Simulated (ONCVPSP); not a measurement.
## Plane-wave convergence, ONCV potential for uranium

ONCVPSP 4.0.1 input, shortened (lines: element, Z, core and valence counts, functional; n l f; lmax; l rc ep ncon nbas qcut; lloc lpopt rc5 dvloc0; l nproj debl; icmod fcfact rcfact), PBE, scalar-relativistic:

```
  U 92.00   14    4        4      upf
    1    0    2.00
    2    0    2.00
    2    1    6.00
    3    0    2.00
    3    1    6.00
    3    2   10.00
    4    0    2.00
    4    1    6.00
    4    2   10.00
    4    3   14.00
    5    0    2.00
    5    1    6.00
    5    2   10.00
    6    0    2.00
    5    3    3.00
    6    1    6.00
    6    2    1.00
    7    0    1.00
    3
    0    2.90    0.00    4    7    1.80
    1    2.95    0.00    4    9    5.30
    2    2.75    0.00    3    6    3.40
    3    1.30    0.00    3    7    9.50
    4    3    0.90    1.00
    0    3    1.10
    1    2    0.40
    2    2    1.70
    3    2    2.50
    0    0.00    0.00
```

In the p channel the program set the typed energies aside and used -1.077, 0.250 Ha.

For each optimised wave give the share of its norm inside rc, the residual kinetic energy above qcut (Ha) and the cutoffs (Ha) for errors of 10, 1, 0.1 and 0.01 mHa per electron.

```tsv
wave	norm inside rc	residual KE	10 mHa	1 mHa	0.1 mHa	0.01 mHa
7s	0.235	2.7e-03	1.2	4.8	13.7	19.1
s projector 2	0.139	9.2e-02	8.3	18.6	22.4	30.2
s projector 3	0.150	2.7e-01	9.3	24.2	30.1	42.5
6p	0.953	1.0e-08	3.5	4.8	8.1	10.3
p projector 2	0.124	1.1e-07	3.2	4.5	9.1	11.2
6d	0.496	7.9e-05	3.4	4.7	5.7	9.6
d projector 2	0.156	4.4e-04	4.5	5.5	7.8	16.7
5f	0.487	5.9e-04	36.2	43.5	120.0	218.3
f projector 2	0.068	6.1e-04	35.5	43.6	66.0	137.2
```

The occupied waves need 44 Ha and 120 Ha for 1 and 0.1 mHa. Note: ghosts flagged at negative energy: s at -722.0 eV, s at -55.8 eV, s at -44.1 eV, p at -139.4 eV; no localised positive-energy state flagged. A true bound ghost makes a file unfit for plane-wave use. 3 of 4 tests not solved or not reliable.

Timing: the ONCVPSP run behind this took 7.3 s of wall time on one thread (processor not recorded).
